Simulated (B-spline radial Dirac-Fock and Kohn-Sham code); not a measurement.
**Cm⁶⁺: non-radiative channels of the 4d5/2 vacancy**

System: Cm⁶⁺ in the configuration [Rn] 5f4, inside a Watson sphere of charge -6 and radius 3 Å (a model of the Madelung potential; inside it an electron's potential energy is raised by 28.8 eV).

Calculated with an atomic code on a B-spline grid, using independent-particle radiative and Coulomb Auger rates from relativistic LDA hole-state orbitals, with Dirac-Fock energies. Kinetic energies are configuration averages from the vacuum level; the two-hole energies are estimated from single-hole states.

| transition | kinetic energy (eV) | width (meV) | share (%) |
| --- | --- | --- | --- |
| N5-N6O3 | 49.31 | 111 | 2.0 |
| N5-N7O3 | 63.40 | 842 | 15.1 |
| N5-O1O3 | 154.7 | 22.6 | 0.4 |
| N5-N6O4 | 165.9 | 55.4 | 1.0 |
| N5-N6O5 | 177.4 | 762 | 13.7 |
| N5-N7O4 | 179.6 | 830 | 14.9 |
| N5-N7O5 | 191.6 | 1470 | 26.4 |
| N5-O2O3 | 228.5 | 25.2 | 0.5 |
| N5-N6P1 | 254.6 | 16.8 | 0.3 |
| N5-O1O4 | 268.3 | 18.8 | 0.3 |
| N5-N7P1 | 268.6 | 192 | 3.4 |
| N5-O1O5 | 279.9 | 96.4 | 1.7 |
| N5-N7P2 | 296.7 | 178 | 3.2 |
| N5-N6P3 | 299.7 | 17.6 | 0.3 |
| N5-N7P3 | 313.7 | 158 | 2.8 |
| N5-N7O6 | 314.9 | 22.1 | 0.4 |
| N5-N7O7 | 316.7 | 41.3 | 0.7 |
| N5-O2O5 | 355.1 | 88.3 | 1.6 |
| N5-O3O5 | 430.7 | 117 | 2.1 |
| N5-O4O5 | 544.3 | 119 | 2.1 |
| N5-O5O5 | 556.0 | 133 | 2.4 |
| N5-O5P3 | 675.1 | 23.7 | 0.4 |
| N5-O5O6 | 677.7 | 32.0 | 0.6 |
| N5-O5O7 | 679.9 | 39.2 | 0.7 |

Coster-Kronig rates are the weakest part of this model and often come out 1.5 to 2.5 times too large. The listed channels hold 97 % of the non-radiative rate. Summed by principal shells, of 5.56 eV in all: NNO 74.5 %, NOO 13.8 %, NNP 10.3 %, NOP 1.4 %.
